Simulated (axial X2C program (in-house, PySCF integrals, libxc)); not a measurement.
Testing model relations on RgH

A bond curve at the PBE0 level, non-relativistic, was computed with an axial X2C code built on PySCF integrals (basis Rg dyall-v2z [11s10p8d6f], H dyall-v2z [5s1p] (cores contracted in-house)) for the state M_S = 0, Λ = 0 (closed shell). Its fit gives Re = 1.9259 Å, ωe = 1427.7 cm⁻¹, ωexe = 23.1 cm⁻¹ and αe = 1.224e-01 cm⁻¹; the masses are 282.0000 and 1.0078 u. The Hamiltonian is X2C with the speed of light multiplied by 100, the non-relativistic limit, so these are model numbers and not those of the real molecule.

(1) Find the reduced mass, Be and the force constant.

(2) A Morse curve ties αe to the other constants (Pekeris). How well does that hold?

(3) Where do the fundamental and the first overtone lie?

(4) Estimate the centrifugal constant by the Kratzer relation.

(5) Estimate De from a Morse curve and compare with the computed well depth of 1.860 eV to Rg + H.

The state is one determinant whose occupation by symmetry is held fixed; it was picked as the lowest of a PBE0 search that is not exhaustive. Dissociation energies refer to the lowest single-determinant-based atoms at the same level and basis.

Results:

(1) From the PBE0 values: μ = 1.0042 u. Be = 16.8576/(μ Re²) = 4.526 cm⁻¹. k = 5.8918×10⁻⁷ μ ωe² = 1.21 mdyn/Å.

(2) αe(Morse) = 6Be²/ωe × (√(ωexe/Be) − 1) = 1.084e-01 cm⁻¹; the PBE0 curve gives 1.224e-01 cm⁻¹, a ratio of 0.89.

(3) ν(1←0) = ωe − 2ωexe = 1381.5 cm⁻¹; ν(2←0) = 2ωe − 6ωexe = 2716.8 cm⁻¹.

(4) D = 4Be³/ωe² = 1.82e-04 cm⁻¹.

(5) De(Morse) = ωe²/(4ωexe) = 2.735 eV against 1.860 eV computed, a ratio of 1.47. The extrapolation overshoots: the well softens faster than a Morse curve, or the lowest atomic limit lies below the one to which the curve heads.

Timing: a run of the calculation behind this (2 atoms in its input) took 2.2 s on one thread of Intel Xeon at 2.3 GHz. The host was shared with other jobs.
